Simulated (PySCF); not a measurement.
Am (americium, neutral): r2SCAN calculation

Configuration: [Rn] 5f7 7s2, high-spin 8S determinant. Calculation: PySCF 2.14, in cc-pVTZ-X2C; the spin-free X2C one-electron Hamiltonian (Gaussian nucleus).

* Total energy: -30393.11 hartree
* One-electron energy: -41213.99 hartree
* Hartree (Coulomb) energy: 11337.36 hartree
* Exchange-correlation energy: -516.48 hartree
* ⟨S²⟩: 15.7699
* ⟨L²⟩: 0.000
* Sum of ⟨r⟩: 58.33 bohr
* Sum of ⟨r²⟩: 97.60 bohr²
* Langevin diamagnetic susceptibility: -77.3 ×10⁻⁶ cm³/mol
* Time after the integrals: 19 s of wall time on 2 threads of Neoverse-V1 (shared host)

```json
{"shell": "1s α", "electrons": "1", "mean orbital energy (eV)": "-124862.9", "rms radius, mean of both spins (bohr)": "0.0145"}
{"shell": "1s β", "electrons": "1", "mean orbital energy (eV)": "-124862.9", "rms radius, mean of both spins (bohr)": "0.0145"}
{"shell": "2s β", "electrons": "1", "mean orbital energy (eV)": "-23661.5", "rms radius, mean of both spins (bohr)": "0.0589"}
{"shell": "2s α", "electrons": "1", "mean orbital energy (eV)": "-23661.5", "rms radius, mean of both spins (bohr)": "0.0589"}
{"shell": "2p α", "electrons": "3", "mean orbital energy (eV)": "-19627.5", "rms radius, mean of both spins (bohr)": "0.0560"}
{"shell": "2p β", "electrons": "3", "mean orbital energy (eV)": "-19627.5", "rms radius, mean of both spins (bohr)": "0.0560"}
{"shell": "3s α", "electrons": "1", "mean orbital energy (eV)": "-6052.9", "rms radius, mean of both spins (bohr)": "0.150"}
{"shell": "3s β", "electrons": "1", "mean orbital energy (eV)": "-6051.9", "rms radius, mean of both spins (bohr)": "0.150"}
{"shell": "3p α", "electrons": "3", "mean orbital energy (eV)": "-4931.7", "rms radius, mean of both spins (bohr)": "0.156"}
{"shell": "3p β", "electrons": "3", "mean orbital energy (eV)": "-4930.7", "rms radius, mean of both spins (bohr)": "0.156"}
{"shell": "3d α", "electrons": "5", "mean orbital energy (eV)": "-3923.5", "rms radius, mean of both spins (bohr)": "0.144"}
{"shell": "3d β", "electrons": "5", "mean orbital energy (eV)": "-3922.7", "rms radius, mean of both spins (bohr)": "0.144"}
{"shell": "4s α", "electrons": "1", "mean orbital energy (eV)": "-1578.7", "rms radius, mean of both spins (bohr)": "0.323"}
{"shell": "4s β", "electrons": "1", "mean orbital energy (eV)": "-1578.2", "rms radius, mean of both spins (bohr)": "0.323"}
{"shell": "4p α", "electrons": "3", "mean orbital energy (eV)": "-1208.8", "rms radius, mean of both spins (bohr)": "0.348"}
{"shell": "4p β", "electrons": "3", "mean orbital energy (eV)": "-1208.5", "rms radius, mean of both spins (bohr)": "0.348"}
{"shell": "4d α", "electrons": "5", "mean orbital energy (eV)": "-827.74", "rms radius, mean of both spins (bohr)": "0.365"}
{"shell": "4d β", "electrons": "5", "mean orbital energy (eV)": "-827.34", "rms radius, mean of both spins (bohr)": "0.365"}
{"shell": "4f α", "electrons": "7", "mean orbital energy (eV)": "-442.40", "rms radius, mean of both spins (bohr)": "0.361"}
{"shell": "4f β", "electrons": "7", "mean orbital energy (eV)": "-441.55", "rms radius, mean of both spins (bohr)": "0.361"}
{"shell": "5s α", "electrons": "1", "mean orbital energy (eV)": "-355.67", "rms radius, mean of both spins (bohr)": "0.665"}
{"shell": "5s β", "electrons": "1", "mean orbital energy (eV)": "-352.69", "rms radius, mean of both spins (bohr)": "0.665"}
{"shell": "5p α", "electrons": "3", "mean orbital energy (eV)": "-239.67", "rms radius, mean of both spins (bohr)": "0.747"}
{"shell": "5p β", "electrons": "3", "mean orbital energy (eV)": "-235.52", "rms radius, mean of both spins (bohr)": "0.747"}
{"shell": "5d α", "electrons": "5", "mean orbital energy (eV)": "-114.42", "rms radius, mean of both spins (bohr)": "0.881"}
{"shell": "5d β", "electrons": "5", "mean orbital energy (eV)": "-109.18", "rms radius, mean of both spins (bohr)": "0.881"}
{"shell": "6s α", "electrons": "1", "mean orbital energy (eV)": "-53.043", "rms radius, mean of both spins (bohr)": "1.49"}
{"shell": "6s β", "electrons": "1", "mean orbital energy (eV)": "-48.546", "rms radius, mean of both spins (bohr)": "1.49"}
{"shell": "6p α", "electrons": "3", "mean orbital energy (eV)": "-25.010", "rms radius, mean of both spins (bohr)": "1.86"}
{"shell": "6p β", "electrons": "3", "mean orbital energy (eV)": "-21.868", "rms radius, mean of both spins (bohr)": "1.86"}
{"shell": "7s α", "electrons": "1", "mean orbital energy (eV)": "-4.105", "rms radius, mean of both spins (bohr)": "4.50"}
{"shell": "5f α", "electrons": "7", "mean orbital energy (eV)": "-3.957", "rms radius, mean of both spins (bohr)": "1.49"}
{"shell": "7s β", "electrons": "1", "mean orbital energy (eV)": "-3.594", "rms radius, mean of both spins (bohr)": "4.50"}
```

Spin-orbit coupling, which splits the p, d and f shells strongly at this Z, is absent.

Densities and radii are taken from the X2C orbitals without a picture-change correction, which distorts them close to the nucleus.
